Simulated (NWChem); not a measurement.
```tsv
	SMILES	formula	geometry optimised at
A	[SiH3][BeH]	BeSiH4	PBE0/def2-SVP
B	COB(F)S	CH4BFOS	PBE0/def2-SVP
C	[F][Bi]([TeH])[TeH]	BiH2Te2F	PBE-D3(BJ)/def2-SVP
D	[Te](F)Br	TeBrF	PBE0/def2-SVP
```

**Question.** Rank by dipole moment, lowest first, as NWChem gives it at PBE/def2-SVP; def2 core potentials past Kr. Flexible species stand in one conformer each, which need not be the lowest.

**Answer.** A (0.27 D), B (1.40 D), D (2.18 D), C (2.71 D)
